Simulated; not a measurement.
`c1csc(-c2cnc(-c3cnc(-c4cnc(-c5cnc(-c6cnc(-c7cnc(-c8cnc(-c9cncs9)s8)s7)s6)s5)s4)s3)s2)n1` with charge +1. Total charge 1; doublet. Geometry PBE-D4/def2-SVP, that of the neutral singlet; atoms count from 1.

Cartesian coordinates in Å:
```
C -8.016 -12.602 -0.684
C -9.142 -11.954 -0.208
S -8.792 -10.281 0.056
C -7.137 -10.575 -0.501
C -6.154 -9.521 -0.562
C -6.242 -8.169 -0.227
N -5.118 -7.429 -0.400
C -4.126 -8.172 -0.871
C -2.810 -7.664 -1.156
C -1.681 -8.310 -1.668
N -0.571 -7.554 -1.827
C -0.789 -6.300 -1.447
C 0.224 -5.278 -1.513
C 1.533 -5.438 -1.986
N 2.322 -4.342 -1.957
C 1.680 -3.292 -1.466
C 2.281 -1.992 -1.321
C 3.586 -1.638 -1.687
N 3.947 -0.356 -1.460
C 2.960 0.340 -0.916
C 3.065 1.733 -0.568
C 4.179 2.558 -0.761
N 4.052 3.843 -0.354
C 2.858 4.074 0.168
C 2.433 5.345 0.688
C 1.226 5.728 1.282
N 1.130 7.018 1.677
C 2.247 7.684 1.408
C 2.423 9.080 1.722
C 1.494 9.917 2.349
N 1.876 11.200 2.542
C 3.097 11.420 2.083
C 3.763 12.700 2.153
C 3.252 13.876 2.705
N 4.071 14.964 2.653
C 5.208 14.668 2.074
S 5.366 13.006 1.540
S 3.864 9.995 1.363
S 3.507 6.720 0.633
S 1.788 2.659 0.179
S 1.478 -0.596 -0.650
S 0.002 -3.625 -1.001
S -2.426 -5.987 -0.861
S -4.543 -9.870 -1.131
N -6.903 -11.828 -0.846
H -7.976 -13.673 -0.928
H -10.138 -12.364 -0.003
H -7.156 -7.694 0.159
H -1.659 -9.377 -1.940
H 1.906 -6.400 -2.364
H 4.287 -2.357 -2.134
H 5.109 2.194 -1.217
H 0.378 5.043 1.437
H 0.506 9.562 2.672
H 2.252 13.936 3.157
H 6.034 15.377 1.913
```

Single mean-field runs in def2-SVP are fitted with def2-universal-jkfit.

**Question.** Estimate the Mulliken populations of the heavy atoms from the PBE0/def2-SVP orbitals of the program.

**Answer.** 
```json
{"atom": "C1", "charge (e)": "0.10", "spin (α − β)": "0.00"}
{"atom": "C2", "charge (e)": "-0.11", "spin (α − β)": "0.05"}
{"atom": "S3", "charge (e)": "0.15", "spin (α − β)": "0.01"}
{"atom": "C4", "charge (e)": "-0.08", "spin (α − β)": "-0.02"}
{"atom": "C5", "charge (e)": "-0.10", "spin (α − β)": "0.08"}
{"atom": "C6", "charge (e)": "0.10", "spin (α − β)": "0.01"}
{"atom": "N7", "charge (e)": "-0.16", "spin (α − β)": "0.04"}
{"atom": "C8", "charge (e)": "-0.04", "spin (α − β)": "-0.02"}
{"atom": "C9", "charge (e)": "-0.11", "spin (α − β)": "0.10"}
{"atom": "C10", "charge (e)": "0.11", "spin (α − β)": "0.02"}
{"atom": "N11", "charge (e)": "-0.15", "spin (α − β)": "0.04"}
{"atom": "C12", "charge (e)": "-0.04", "spin (α − β)": "0.00"}
{"atom": "C13", "charge (e)": "-0.11", "spin (α − β)": "0.09"}
{"atom": "C14", "charge (e)": "0.15", "spin (α − β)": "0.04"}
{"atom": "N15", "charge (e)": "-0.15", "spin (α − β)": "0.03"}
{"atom": "C16", "charge (e)": "-0.03", "spin (α − β)": "0.01"}
{"atom": "C17", "charge (e)": "-0.12", "spin (α − β)": "0.07"}
{"atom": "C18", "charge (e)": "0.15", "spin (α − β)": "0.05"}
{"atom": "N19", "charge (e)": "-0.15", "spin (α − β)": "0.02"}
{"atom": "C20", "charge (e)": "-0.03", "spin (α − β)": "0.02"}
{"atom": "C21", "charge (e)": "-0.12", "spin (α − β)": "0.05"}
{"atom": "C22", "charge (e)": "0.15", "spin (α − β)": "0.07"}
{"atom": "N23", "charge (e)": "-0.15", "spin (α − β)": "0.01"}
{"atom": "C24", "charge (e)": "-0.02", "spin (α − β)": "0.03"}
{"atom": "C25", "charge (e)": "-0.13", "spin (α − β)": "0.04"}
{"atom": "C26", "charge (e)": "0.12", "spin (α − β)": "0.06"}
{"atom": "N27", "charge (e)": "-0.16", "spin (α − β)": "0.01"}
{"atom": "C28", "charge (e)": "-0.03", "spin (α − β)": "0.04"}
{"atom": "C29", "charge (e)": "-0.13", "spin (α − β)": "0.01"}
{"atom": "C30", "charge (e)": "0.15", "spin (α − β)": "0.06"}
{"atom": "N31", "charge (e)": "-0.15", "spin (α − β)": "-0.01"}
{"atom": "C32", "charge (e)": "-0.01", "spin (α − β)": "0.05"}
{"atom": "C33", "charge (e)": "-0.17", "spin (α − β)": "-0.01"}
{"atom": "C34", "charge (e)": "0.14", "spin (α − β)": "0.05"}
{"atom": "N35", "charge (e)": "-0.16", "spin (α − β)": "-0.01"}
{"atom": "C36", "charge (e)": "0.03", "spin (α − β)": "0.04"}
{"atom": "S37", "charge (e)": "0.13", "spin (α − β)": "-0.01"}
{"atom": "S38", "charge (e)": "0.17", "spin (α − β)": "-0.02"}
{"atom": "S39", "charge (e)": "0.23", "spin (α − β)": "-0.02"}
{"atom": "S40", "charge (e)": "0.17", "spin (α − β)": "-0.02"}
{"atom": "S41", "charge (e)": "0.18", "spin (α − β)": "-0.02"}
{"atom": "S42", "charge (e)": "0.18", "spin (α − β)": "-0.02"}
{"atom": "S43", "charge (e)": "0.23", "spin (α − β)": "-0.01"}
{"atom": "S44", "charge (e)": "0.23", "spin (α − β)": "0.00"}
{"atom": "N45", "charge (e)": "-0.17", "spin (α − β)": "0.02"}
```
Mulliken values depend strongly on the basis.

**Question.** Where does the spin sit?

**Answer.** Summed by element: C 0.97, S -0.09, N 0.15, H -0.03, of 1 unpaired in all. Largest on single atoms: C9 0.10, C13 0.09, C5 0.08.

**Question.** And the Mayer bond orders between heavy atoms (over 0.3, the first 40 of 53)?

**Answer.** C1–C2 1.52 (1.38 Å); C1–N45 1.34 (1.37 Å); C2–S3 1.19 (1.73 Å); S3–C4 1.12 (1.77 Å); C4–C5 1.16 (1.44 Å); C4–N45 1.66 (1.32 Å); C5–C6 1.42 (1.40 Å); C5–S44 1.17 (1.74 Å); C6–N7 1.41 (1.36 Å); N7–C8 1.60 (1.33 Å); C8–C9 1.19 (1.44 Å); C8–S44 1.10 (1.77 Å); C9–C10 1.38 (1.40 Å); C9–S43 1.16 (1.75 Å); C10–N11 1.44 (1.35 Å); N11–C12 1.58 (1.33 Å); C12–C13 1.19 (1.44 Å); C12–S43 1.10 (1.77 Å); C13–C14 1.37 (1.40 Å); C13–S42 1.14 (1.74 Å); C14–N15 1.43 (1.35 Å); N15–C16 1.59 (1.33 Å); C16–C17 1.20 (1.44 Å); C16–S42 1.09 (1.77 Å); C17–C18 1.37 (1.40 Å); C17–S41 1.14 (1.74 Å); C18–N19 1.43 (1.35 Å); N19–C20 1.59 (1.32 Å); C20–C21 1.20 (1.44 Å); C20–S41 1.09 (1.77 Å); C21–C22 1.38 (1.40 Å); C21–S40 1.13 (1.75 Å); C22–N23 1.42 (1.35 Å); N23–C24 1.59 (1.32 Å); C24–C25 1.22 (1.44 Å); C24–S40 1.10 (1.77 Å); C25–C26 1.37 (1.40 Å); C25–S39 1.13 (1.75 Å); C26–N27 1.44 (1.35 Å); N27–C28 1.58 (1.33 Å).
